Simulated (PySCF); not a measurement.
Molecule: `C#C[SiH2][SiH2][SiH2][SiH3]`, C2H10Si4.

Molfile (atoms numbered from 1):
```
C2H10Si4
     RDKit          3D

 16 15  0  0  0  0  0  0  0  0999 V2000
    2.6335    0.6132   -1.4207 C   0  0  0  0  0  0  0  0  0  0  0  0
    2.2166    0.5408   -0.2791 C   0  0  0  0  0  0  0  0  0  0  0  0
    1.4957    0.3578    1.3990 Si  0  0  0  0  0  4  0  0  0  0  0  0
   -0.0420   -1.4120    1.2733 Si  0  0  0  0  0  4  0  0  0  0  0  0
   -1.2482   -1.0860   -0.7103 Si  0  0  0  0  0  4  0  0  0  0  0  0
   -1.9794    1.1413   -0.7658 Si  0  0  0  0  0  4  0  0  0  0  0  0
    3.0111    0.6858   -2.4253 H   0  0  0  0  0  0  0  0  0  0  0  0
    2.5850    0.1217    2.3927 H   0  0  0  0  0  0  0  0  0  0  0  0
    0.7768    1.6187    1.7560 H   0  0  0  0  0  0  0  0  0  0  0  0
   -0.9622   -1.3655    2.4543 H   0  0  0  0  0  0  0  0  0  0  0  0
    0.6737   -2.7265    1.2743 H   0  0  0  0  0  0  0  0  0  0  0  0
   -2.4175   -2.0187   -0.7855 H   0  0  0  0  0  0  0  0  0  0  0  0
   -0.3493   -1.3535   -1.8760 H   0  0  0  0  0  0  0  0  0  0  0  0
   -2.7965    1.4290    0.4541 H   0  0  0  0  0  0  0  0  0  0  0  0
   -0.7936    2.0516   -0.7734 H   0  0  0  0  0  0  0  0  0  0  0  0
   -2.8108    1.4122   -1.9788 H   0  0  0  0  0  0  0  0  0  0  0  0
  1  2  3  0
  2  3  1  0
  3  4  1  0
  4  5  1  0
  5  6  1  0
  1  7  1  0
  3  8  1  0
  3  9  1  0
  4 10  1  0
  4 11  1  0
  5 12  1  0
  5 13  1  0
  6 14  1  0
  6 15  1  0
  6 16  1  0
M  END
```

Geometry PBE0-D3(BJ)/def2-SVP throughout; GIAO in PySCF 2.14, gas phase, one conformer, non-relativistic; equivalent atoms averaged; basis pcSseg-1.

**Question.** How do the shifts δ (against TMS at the same level) depend on the functional? (a selection of nuclei; ppm; last column core-seconds on shared hosts with different chips, so compare them loosely)

**Answer.** 
```
functional                    kind     C1    C2     Si3     Si4     Si5  H14/H15/H16  H12/H13  H10/H11    H7  core-s
        HF            Hartree–Fock  113.3  81.8   -83.5  -100.7  -102.1         3.48     3.29     3.19  2.83      13
       LDA                     LDA  112.0  86.6  -104.4  -123.4  -126.5         3.90     3.94     3.81  2.27      26
       PBE                     GGA  105.3  80.0   -98.4  -116.3  -118.4         3.76     3.75     3.62  2.36      31
      BLYP                     GGA  102.5  79.0   -97.3  -111.0  -112.3         3.67     3.64     3.50  2.29      31
      BP86                     GGA  105.3  79.7   -97.3  -114.1  -116.4         3.77     3.75     3.62  2.39      29
      OPBE                     GGA  101.7  76.4   -92.2  -111.4  -113.4         3.73     3.70     3.60  2.47      32
       KT2                     GGA   99.0  72.0   -95.5  -113.4  -116.0         3.73     3.73     3.60  2.67      47
       KT3                     GGA   95.5  70.5   -90.8  -106.7  -108.1         3.59     3.56     3.44  2.59      46
     B97-D                     GGA   99.7  75.6   -92.3  -106.6  -108.1         3.63     3.59     3.46  2.39      46
     B3LYP           global hybrid  106.0  81.0   -93.8  -109.1  -110.7         3.62     3.56     3.43  2.35      31
      PBE0           global hybrid  108.9  82.0   -94.0  -113.3  -115.6         3.69     3.64     3.52  2.44      23
  mPW1PW91           global hybrid  108.5  81.6   -92.7  -111.2  -113.6         3.67     3.60     3.49  2.44      33
      WP04           global hybrid   99.9  76.1   -81.0   -88.9   -90.2         3.16     3.10     3.00  2.20      24
     B97-2           global hybrid  105.0  78.9   -91.0  -108.5  -110.5         3.63     3.56     3.44  2.44      23
 BHandHLYP           global hybrid  109.7  82.5   -89.4  -105.7  -107.4         3.54     3.43     3.31  2.49      22
 CAM-B3LYP  range-separated hybrid  109.5  83.9   -94.4  -111.6  -113.6         3.59     3.50     3.38  2.37      32
   wB97X-D  range-separated hybrid  109.5  81.9   -93.1  -113.0  -115.7         3.66     3.57     3.46  2.44      30
   LC-wPBE  range-separated hybrid  114.4  86.7   -94.0  -115.6  -118.4         3.58     3.47     3.37  2.40      38
```

**Question.** Which nucleus among those listed moves most, in ppm?

**Answer.** Si5 (silicon bonded to 2 Si, 2 H): from -126.5 ppm with LDA to -90.2 ppm with WP04. The smallest spread is 0.63 ppm, at H7. Proton shifts span only some 12 ppm, so a few tenths of a ppm matter as much there as several ppm in carbon.

Hardware for the timed runs behind this: one thread of Intel Xeon Platinum 8259CL (where recorded). Some machines were shared with other jobs.
